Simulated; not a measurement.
Harmonic frequencies (cm⁻¹) at PBE0-D4/def2-TZVP from the program: 40, 208, 248, 387, 432, 517, 766, 846, 1032, 1045, 1165, 1187, 1332, 1367, 1402, 1853, 3086, 3157.

Each molecule was computed in one conformer, which needn't be the lowest.

(1) Which molecule is it?
A. `ClC1CBO1`
B. `[CH2]1[NH][SnH2]1`
C. `OBCF`
D. `O=COC(F)Cl`

Answers

(1) D.

Wall times of runs on species here: PBE0-D4/def2-TZVP vibrational analysis (4 runs), 84 s to 3.1 min each. They ran on 2 to 4 threads of various AMD EPYC, Arm Neoverse and Intel Xeon processors. Shared hosts; development build.
